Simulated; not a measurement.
Results of a calculation; reference values are marked as such.
Hs1.9+, configuration [Rn] 5f14 6d5 7s1.1 (fractional occupations, a model configuration).

Level of theory: Dirac Kohn-Sham, PBE, spin-unpolarised, spherical densities, point nucleus; open shells fill j = l - 1/2 first (a radial shooting solver on a logarithmic mesh with Libxc functionals).

Energy parts (hartree):
total: -42964.0545
kinetic: 60013.1437
electron-nucleus: -117748.1225
Hartree: 15425.0959
exchange-correlation: -654.1716

Orbitals (lengths in bohr, moments of r in powers of bohr; r(max) is where P^2 peaks; r(90%) holds 90 % of the orbital's charge):
\begin{tabular}{lrrrrrrr}
orbital & occ. & eigenvalue (hartree) & r(max) & <r^4> & r(90%) & <r^2> & small-component weight \\ \hline
1s1/2 & 2 & -6413.276 & 0.005743 & 7.715e-08 & 0.0198 & 0.0001581 & 1.90e-01 \\
2s1/2 & 2 & -1280.670 & 0.03694 & 9.520e-06 & 0.0692 & 0.002267 & 4.63e-02 \\
2p1/2 & 2 & -1239.170 & 0.02477 & 5.138e-06 & 0.0589 & 0.001494 & 4.65e-02 \\
2p3/2 & 4 & -913.3118 & 0.03612 & 0.00001386 & 0.0759 & 0.002648 & 3.59e-02 \\
3s1/2 & 2 & -339.6207 & 0.1060 & 0.0003421 & 0.169 & 0.01492 & 1.62e-02 \\
3p1/2 & 2 & -321.1773 & 0.09702 & 0.0002817 & 0.161 & 0.01317 & 1.61e-02 \\
3p3/2 & 4 & -243.0078 & 0.1191 & 0.0005764 & 0.193 & 0.01917 & 1.30e-02 \\
3d3/2 & 4 & -216.5588 & 0.09032 & 0.0003497 & 0.171 & 0.01409 & 1.29e-02 \\
3d5/2 & 6 & -202.6643 & 0.09581 & 0.0004210 & 0.179 & 0.01562 & 1.22e-02 \\
4s1/2 & 2 & -95.20316 & 0.2348 & 0.006498 & 0.350 & 0.06739 & 6.23e-03 \\
4p1/2 & 2 & -86.60830 & 0.2298 & 0.006379 & 0.349 & 0.06600 & 6.11e-03 \\
4p3/2 & 4 & -64.67130 & 0.2706 & 0.01186 & 0.407 & 0.09056 & 4.91e-03 \\
4d3/2 & 4 & -51.95614 & 0.2567 & 0.01141 & 0.405 & 0.08660 & 4.68e-03 \\
4d5/2 & 6 & -48.29743 & 0.2674 & 0.01330 & 0.420 & 0.09371 & 4.43e-03 \\
4f5/2 & 6 & -31.57228 & 0.2199 & 0.01129 & 0.405 & 0.08152 & 4.08e-03 \\
4f7/2 & 8 & -30.51314 & 0.2244 & 0.01213 & 0.412 & 0.08468 & 3.97e-03 \\
5s1/2 & 2 & -24.06905 & 0.4708 & 0.09788 & 0.686 & 0.2653 & 2.29e-03 \\
5p1/2 & 2 & -20.38384 & 0.4777 & 0.1097 & 0.707 & 0.2787 & 2.18e-03 \\
5p3/2 & 4 & -14.30699 & 0.5558 & 0.2051 & 0.826 & 0.3810 & 1.69e-03 \\
5d3/2 & 4 & -9.12729 & 0.5786 & 0.2855 & 0.899 & 0.4397 & 1.46e-03 \\
5d5/2 & 6 & -8.25499 & 0.6014 & 0.3378 & 0.938 & 0.4779 & 1.36e-03 \\
5f5/2 & 6 & -2.28582 & 0.6646 & 0.9686 & 1.21 & 0.7401 & 9.11e-04 \\
5f7/2 & 8 & -2.12102 & 0.6783 & 1.086 & 1.25 & 0.7802 & 8.72e-04 \\
6s1/2 & 2 & -4.48985 & 0.9531 & 1.943 & 1.45 & 1.172 & 6.28e-04 \\
6p1/2 & 2 & -3.26525 & 1.013 & 2.789 & 1.59 & 1.385 & 5.32e-04 \\
6p3/2 & 4 & -2.13827 & 1.217 & 6.327 & 1.95 & 2.071 & 3.56e-04 \\
6d3/2 & 4 & -0.84320 & 1.520 & 25.45 & 2.77 & 3.916 & 1.86e-04 \\
6d5/2 & 1 & -0.76201 & 1.612 & 33.01 & 2.96 & 4.451 & 1.63e-04 \\
7s1/2 & 1.1 & -0.83759 & 2.242 & 72.62 & 3.60 & 7.061 & 1.04e-04 \\
\end{tabular}

The highest occupied level is 6d5/2 at -20.735 eV. Summed over all electrons, <r^2> = 62.21 bohr^2, which gives a Langevin (diamagnetic) susceptibility term of -49.3 x 10^-6 cm^3/mol.

Time and hardware: the run behind this took 0.3 s on one thread (processor not recorded).
